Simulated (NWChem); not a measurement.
System: CH$_{5}$AlF$_{2}$O; SMILES of its parts O.[CH3][Al]([F])[F]

Here is an NWChem input.

```
start job
memory heap 200 mb stack 900 mb global 1100 mb
geometry units angstroms noautoz
  Al    -0.000828    -0.161628     0.136986
  F      1.403066     0.589861     0.692380
  F     -1.414607     0.581120     0.678895
  C      0.007092    -2.048600    -0.292499
  H      0.903123    -2.335874    -0.865893
  H     -0.877888    -2.339789    -0.880898
  H      0.000652    -2.659078     0.625538
  O      0.003446     0.967489    -1.507486
  H     -0.774973     1.537658    -1.403309
  H      0.776779     1.543133    -1.395665
end
basis spherical
  Al library def2-svp
  F library def2-svp
  C library def2-svp
  H library def2-svp
  O library def2-svp
end
dft
  xc scan
  grid xfine
  iterations 150
  mulliken
end
task dft gradient
```

Output (shortened):

```
             Northwest Computational Chemistry Package (NWChem) 7.3.0
             --------------------------------------------------------

 C1  symmetry detected

                             Geometry "geometry" -> ""
                             -------------------------

 Output coordinates in angstroms (scale by  1.889725989 to convert to a.u.)

  No.       Tag          Charge          X              Y              Z
 ---- ---------------- ---------- -------------- -------------- --------------
    1 Al                  13.0000     0.00005394    -0.17078077     0.19599821
    2 F                    9.0000     1.40909196     0.52910535     0.80335960
    3 F                    9.0000    -1.40862681     0.52935115     0.80390024
    4 C                    6.0000    -0.00020790    -2.01656388    -0.38560993
    5 H                    1.0000     0.89203709    -2.25872763    -0.98513824
    6 H                    1.0000    -0.88902989    -2.25644017    -0.99112528
    7 H                    1.0000    -0.00404162    -2.69969657     0.47974077
    8 O                    8.0000    -0.00022654     1.08838413    -1.35116542
    9 H                    1.0000    -0.77628695     1.65035511    -1.19689124
   10 H                    1.0000     0.77549345     1.65086100    -1.19691839

 Effective nuclear repulsion energy (a.u.)     245.5799369057

                                 NWChem DFT Module
                                 -----------------

 Summary of "ao basis" -> "ao basis" (spherical)
 ------------------------------------------------------------------------------
       Tag                 Description            Shells   Functions and Types
 ---------------- ------------------------------  ------  ---------------------
 Al                         def2-svp                 8       18   4s3p1d
 F                          def2-svp                 6       14   3s2p1d
 C                          def2-svp                 6       14   3s2p1d
 H                          def2-svp                 3        5   2s1p
 O                          def2-svp                 6       14   3s2p1d

            General Information
            -------------------
          SCF calculation type: DFT
          Wavefunction type:  closed shell.
          No. of atoms     :    10
          No. of electrons :    50
           Alpha electrons :    25
            Beta electrons :    25
          Charge           :     0
          Spin multiplicity:     1
          Use of symmetry is: off; symmetry adaption is: off
          Maximum number of iterations: 150
          AO basis - number of functions:    99
                     number of shells:    47
          Convergence on energy requested:  1.00D-06
          Convergence on density requested:  1.00D-05
          Convergence on gradient requested:  5.00D-04

              XC Information
              --------------
                         SCAN Method XC Functional
                  SCAN metaGGA Exchange Functional  1.000
                        SCAN Correlation Potential  1.000

             Grid Information
             ----------------
          Grid used for XC integration:  xfine
          Radial quadrature: Mura-Knowles
          Angular quadrature: Lebedev.
          Tag              B.-S. Rad. Rad. Pts. Rad. Cut. Ang. Pts.
          ---              ---------- --------- --------- ---------
          Al                  1.25      125          10.0      1454
          F                   0.50      100          11.0      1454
          C                   0.70      100          11.0      1454
          H                   0.35      100          12.0      1202
          O                   0.60      100          11.0      1454
          Grid pruning is: on
          Number of quadrature shells:  1025
          Spatial weights used:  Erf1

      Superposition of Atomic Density Guess
      -------------------------------------

 Sum of atomic energies:        -555.18879938

      Non-variational initial energy
      ------------------------------

 Total energy =    -556.415863
 1-e energy   =   -1258.734867
 2-e energy   =     456.739068
 HOMO         =      -0.405305
 LUMO         =       0.006645

     ---------------------------------------------
      Total Density - Mulliken Population Analysis
     ---------------------------------------------

    Atom       Charge   Shell Charges
 -----------   ------   -------------------------------------------------------
    1 Al  13    11.57   2.00  1.99  0.63  0.06  5.93  0.51  0.21  0.24
    2 F    9     9.69   1.99  1.15  0.79  3.57  2.18  0.00
    3 F    9     9.69   1.99  1.15  0.79  3.57  2.18  0.00
    4 C    6     6.71   1.99  0.96  0.31  2.13  1.31  0.01
    5 H    1     0.86   0.65  0.18  0.03
    6 H    1     0.86   0.65  0.18  0.03
    7 H    1     0.86   0.65  0.19  0.03
    8 O    8     8.47   1.99  1.08  0.58  2.98  1.84  0.00
    9 H    1     0.65   0.51  0.08  0.06
   10 H    1     0.65   0.51  0.08  0.06

   convergence    iter        energy       DeltaE   RMS-Dens  Diis-err
 ---------------- ----- ----------------- --------- --------- ---------
 d= 0,ls=0.0,diis     1   -558.1263019903 -8.04D+02  1.66D-02  1.05D+00
 d= 0,ls=0.0,diis     2   -558.0058088907  1.20D-01  9.64D-03  2.73D+00
 d= 0,ls=0.0,diis     3   -558.2336743650 -2.28D-01  1.20D-03  2.81D-02
 d= 0,ls=0.0,diis     4   -558.2351177726 -1.44D-03  5.71D-04  9.89D-03
 d= 0,ls=0.0,diis     5   -558.2361003203 -9.83D-04  9.35D-05  3.77D-04
  Resetting Diis
 d= 0,ls=0.0,diis     6   -558.2361345692 -3.42D-05  2.74D-05  1.27D-05
 d= 0,ls=0.0,diis     7   -558.2361360664 -1.50D-06  1.48D-05  1.09D-06
 d= 0,ls=0.0,diis     8   -558.2361359218  1.45D-07  8.78D-06  2.31D-06

         Total DFT energy =     -558.236135921801
      One electron energy =    -1264.190587803797
           Coulomb energy =      515.913937834002
    Exchange-Corr. energy =      -55.539422857660
 Nuclear repulsion energy =      245.579936905653

 Numeric. integr. density =       50.000000072712

                       DFT Final Molecular Orbital Analysis
                       ------------------------------------

 Vector   23  Occ=2.000000D+00  E=-3.242701D-01
              MO Center=  1.3D-02,  5.1D-01,  7.6D-01, r^2= 2.5D+00
   Bfn.  Coefficient  Atom+Function         Bfn.  Coefficient  Atom+Function
  ----- ------------  ---------------      ----- ------------  ---------------
    24      0.364655   2 F  pz               38     -0.360747   3 F  pz
    23     -0.280708   2 F  py               37      0.278591   3 F  py
    27     -0.263384   2 F  pz               41      0.260675   3 F  pz
    26      0.200968   2 F  py               40     -0.199461   3 F  py
    79     -0.065955   8 O  px               17      0.059497   1 Al d  1

 Vector   24  Occ=2.000000D+00  E=-3.143030D-01
              MO Center=  1.1D-03,  3.8D-01,  7.2D-01, r^2= 2.8D+00
   Bfn.  Coefficient  Atom+Function         Bfn.  Coefficient  Atom+Function
  ----- ------------  ---------------      ----- ------------  ---------------
    22      0.307412   2 F  px               36      0.307386   3 F  px
    23     -0.270241   2 F  py               37      0.270071   3 F  py
    25     -0.212566   2 F  px               39     -0.212556   3 F  px
    24     -0.204745   2 F  pz               38      0.204419   3 F  pz
    26      0.198053   2 F  py               40     -0.197934   3 F  py

 Vector   25  Occ=2.000000D+00  E=-2.647118D-01
              MO Center= -6.2D-05, -1.4D+00, -1.8D-01, r^2= 2.2D+00
   Bfn.  Coefficient  Atom+Function         Bfn.  Coefficient  Atom+Function
  ----- ------------  ---------------      ----- ------------  ---------------
    51      0.424343   4 C  py               54      0.287293   4 C  py
    49      0.197302   4 C  s                 3      0.190207   1 Al s
     9     -0.177681   1 Al py               23     -0.164270   2 F  py
    37     -0.164222   3 F  py                2      0.143281   1 Al s
    52      0.127229   4 C  pz                6      0.114719   1 Al py

 Vector   26  Occ=0.000000D+00  E=-6.588771D-03
              MO Center= -3.7D-04,  1.2D+00, -9.0D-01, r^2= 4.4D+00
   Bfn.  Coefficient  Atom+Function         Bfn.  Coefficient  Atom+Function
  ----- ------------  ---------------      ----- ------------  ---------------
    78      0.754823   8 O  s                 4     -0.663734   1 Al s
    91     -0.545758   9 H  s                96     -0.545821  10 H  s
    49      0.404704   4 C  s                77      0.264575   8 O  s
    83      0.191558   8 O  py               90     -0.177946   9 H  s
    95     -0.177996  10 H  s                80      0.176315   8 O  py

 Vector   27  Occ=0.000000D+00  E= 4.429261D-02
              MO Center= -1.4D-05, -6.8D-01,  8.0D-01, r^2= 4.7D+00
   Bfn.  Coefficient  Atom+Function         Bfn.  Coefficient  Atom+Function
  ----- ------------  ---------------      ----- ------------  ---------------
    49     -0.875894   4 C  s                 4      0.819483   1 Al s
    13      0.534838   1 Al pz               12     -0.360398   1 Al py
    67      0.339895   6 H  s                62      0.337555   5 H  s
    78      0.300880   8 O  s                91     -0.191111   9 H  s
    96     -0.191298  10 H  s                10      0.186888   1 Al pz

 Vector   28  Occ=0.000000D+00  E= 8.197120D-02
              MO Center= -3.5D-04,  1.5D+00, -1.0D+00, r^2= 3.7D+00
   Bfn.  Coefficient  Atom+Function         Bfn.  Coefficient  Atom+Function
  ----- ------------  ---------------      ----- ------------  ---------------
    91      0.993340   9 H  s                96     -0.994313  10 H  s
    82      0.533078   8 O  px               79      0.401158   8 O  px
    11     -0.338182   1 Al px               90      0.213110   9 H  s
    95     -0.213196  10 H  s                21      0.142065   2 F  s
    35     -0.141933   3 F  s                62      0.074978   5 H  s

     ---------------------------------------------
      Total Density - Mulliken Population Analysis
     ---------------------------------------------

    Atom       Charge   Shell Charges
 -----------   ------   -------------------------------------------------------
    1 Al  13    12.05   2.00  1.98  0.65 -0.02  5.93  0.76  0.35  0.39
    2 F    9     9.45   1.99  1.12  0.82  3.35  2.17  0.00
    3 F    9     9.45   1.99  1.12  0.82  3.35  2.17  0.00
    4 C    6     6.45   1.99  0.88  0.31  2.10  1.17  0.01
    5 H    1     0.94   0.72  0.19  0.03
    6 H    1     0.94   0.72  0.19  0.03
    7 H    1     0.94   0.72  0.19  0.03
    8 O    8     8.24   1.99  1.09  0.59  2.90  1.67  0.01
    9 H    1     0.77   0.65  0.05  0.07
   10 H    1     0.77   0.65  0.05  0.07

     -------------------------------------------
      Total Density - Lowdin Population Analysis
     -------------------------------------------

    Atom       Charge   Shell Charges
 -----------   ------   -------------------------------------------------------
    1 Al  13    12.56   2.00  1.92  0.47  0.18  5.81  0.93  0.54  0.69
    2 F    9     9.27   1.98  1.01  0.77  3.22  2.28  0.00
    3 F    9     9.27   1.98  1.01  0.77  3.22  2.28  0.00
    4 C    6     6.33   1.96  0.59  0.35  1.88  1.51  0.04
    5 H    1     0.96   0.62  0.27  0.07
    6 H    1     0.96   0.62  0.27  0.07
    7 H    1     0.96   0.62  0.26  0.07
    8 O    8     7.95   1.97  0.85  0.55  2.70  1.86  0.02
    9 H    1     0.87   0.54  0.16  0.18
   10 H    1     0.87   0.54  0.16  0.18

     Multipole analysis of the density
     ---------------------------------

     L   x y z        total         alpha         beta         nuclear
     -   - - -        -----         -----         ----         -------
     0   0 0 0     -0.000000    -25.000000    -25.000000     50.000000

     1   1 0 0     -0.000622     -0.000311     -0.000311     -0.000000
     1   0 1 0      0.781953      0.390977      0.390977      0.000000
     1   0 0 1     -1.216082     -0.608041     -0.608041     -0.000000

     2   2 0 0    -28.796182    -83.173325    -83.173325    137.550468
     2   1 1 0     -0.000594     -0.001529     -0.001529      0.002464
     2   1 0 1      0.001309     -0.001000     -0.001000      0.003308
     2   0 2 0    -21.704381   -121.960880   -121.960880    222.217379
     2   0 1 1     -4.740629     -1.185516     -1.185516     -2.369596
     2   0 0 2    -25.814882    -71.240193    -71.240193    116.665505

            General Information
            -------------------
          SCF calculation type: DFT
          Wavefunction type:  closed shell.
          No. of atoms     :    10
          No. of electrons :    50
           Alpha electrons :    25
            Beta electrons :    25
          Charge           :     0
          Spin multiplicity:     1
          Use of symmetry is: off; symmetry adaption is: off
          Maximum number of iterations: 150
          AO basis - number of functions:    99
                     number of shells:    47
          Convergence on energy requested:  1.00D-06
          Convergence on density requested:  1.00D-05
          Convergence on gradient requested:  5.00D-04

              XC Information
              --------------
                         SCAN Method XC Functional
                  SCAN metaGGA Exchange Functional  1.000
                        SCAN Correlation Potential  1.000

             Grid Information
             ----------------
          Grid used for XC integration:  xfine
          Radial quadrature: Mura-Knowles
          Angular quadrature: Lebedev.
          Tag              B.-S. Rad. Rad. Pts. Rad. Cut. Ang. Pts.
          ---              ---------- --------- --------- ---------
          Al                  1.25      125          10.0      1454
          F                   0.50      100          11.0      1454
          C                   0.70      100          11.0      1454
          H                   0.35      100          12.0      1202
          O                   0.60      100          11.0      1454
          Grid pruning is: on
          Number of quadrature shells:  1025
          Spatial weights used:  Erf1

          Convergence Information
          -----------------------
          Convergence aids based upon iterative change in
          total energy or number of iterations.
          Levelshifting, if invoked, occurs when the
          HOMO/LUMO gap drops below (HL_TOL):  1.00D-02
          DIIS, if invoked, will attempt to extrapolate
          using up to (NFOCK): 10 stored Fock matrices.

                    Damping( 0%)  Levelshifting(0.5)       DIIS
                  --------------- ------------------- ---------------
          dE  on:    start            ASAP                start
          dE off:    2 iters        150 iters           150 iters

                            NWChem DFT Gradient Module
                            --------------------------

  charge          =   0.00
  wavefunction    = closed shell

                         DFT ENERGY GRADIENTS

    atom               coordinates                        gradient
                 x          y          z           x          y          z
   1 Al      0.000102  -0.322729   0.370383   -0.000013  -0.000326  -0.000089
   2 F       2.662798   0.999864   1.518130    0.000817   0.000486   0.000483
   3 F      -2.661919   1.000329   1.519151   -0.000809   0.000490   0.000485
   4 C      -0.000393  -3.810753  -0.728697    0.000003  -0.002053  -0.000614
   5 H       1.685706  -4.268376  -1.861641    0.000054   0.000281   0.000021
   6 H      -1.680023  -4.264054  -1.872955   -0.000053   0.000284   0.000019
   7 H      -0.007638  -5.101687   0.906579    0.000000   0.000242   0.000236
   8 O      -0.000428   2.056748  -2.553332   -0.000012   0.003738   0.000585
   9 H      -1.466970   3.118719  -2.261796    0.001827  -0.001577  -0.000564
  10 H       1.465470   3.119675  -2.261848   -0.001815  -0.001563  -0.000561
```

Level: SCAN/def2-SVP. The geometry was optimised at PBE0/def2-SVP.
